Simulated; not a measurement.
Neutral moscovium, configuration [Rn] 5f14 6d10 7s2 7p3 (a chosen configuration; the ground configuration is not known). Calculated with a radial shooting solver on a logarithmic mesh with Libxc functionals: scalar-relativistic Kohn-Sham, PBEsol, spin-polarised, spherical densities, finite nucleus; open shells are filled with parallel spins first; Fermi nuclear charge, rms radius 6.1 fm (estimated from 0.836 A^(1/3) + 0.57 fm); hard spherical wall at 8 bohr.

Normalised radial functions P(r) = r R(r), r in bohr:

```
   r/bohr * 6d down, o 7s down (the largest magnitude, 0.964, reaches the edge; | marks zero, & curves that meet)
0.0005594                             *o
0.0007169                             * o
0.0009187                             * o
 0.001177                             * o
 0.001509                             * o
 0.001933                             * o
 0.002477                             * o
   0.0032                             * o
 0.004101                             * o
 0.005255                             * o
 0.006734                             *o
  0.00863                             &
  0.01106                            o*
  0.01417                           o |*
  0.01816                          o  |*
  0.02327                          o  | *
  0.02982                          o  |  *
  0.03821                            o|    *
  0.04897                             | o   *
  0.06275                             |   o  *
  0.08041                             |   o *
    0.103                             |o*
   0.1321                         &   |
   0.1706                    *  o     |
   0.2186                    *     o  |
   0.2801                            *|    o
    0.359                             |       o*
     0.46                             | o           *
   0.5895                    o        |      *
   0.7554                 o   *       |
    0.968       *                  o  |
     1.24  *                          |            o
     1.59      *                      |                     o
    2.037              *              |                     o
     2.61                     *       |               o
    3.345                          *  |       o
    4.286                            *|  o
    5.493                             *o
    7.039                             &
```

6d down: eigenvalue -21.045 eV, 3 radial nodes at r = 0.114, 0.289, 0.669 bohr, <r> = 1.46 bohr, 90 % of the charge inside 2.15 bohr. 7s down: eigenvalue -17.423 eV, 6 radial nodes at r = 0.00943, 0.0422, 0.111, 0.238, 0.480, 1.01 bohr, <r> = 2.04 bohr, 90 % of the charge inside 2.93 bohr.

The run behind this took 0.82 s on one thread (processor not recorded).
